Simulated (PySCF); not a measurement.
Isomers of C3H5N. Isolated molecules, 0 K electronic values unless said otherwise. One relaxed conformer stands for each flexible species; it need not be the lowest. Strings in code marks are SMILES.

These are B3LYP-D3(BJ)/def2-TZVP (PySCF 2.14.0) values and carry that method's errors. B3LYP has the VWN-RPA correlation part, as in Gaussian. 

A: `N1CC=C1`
B: `CC#CN`
C: `N=C=CC`
D: `N1=CCC1`
E: `C=C=NC`
F: `NC1=CC1`

### Question
Which member has the lowest dipole moment?

### Answer
A (1.07 D); next is B (1.28 D).
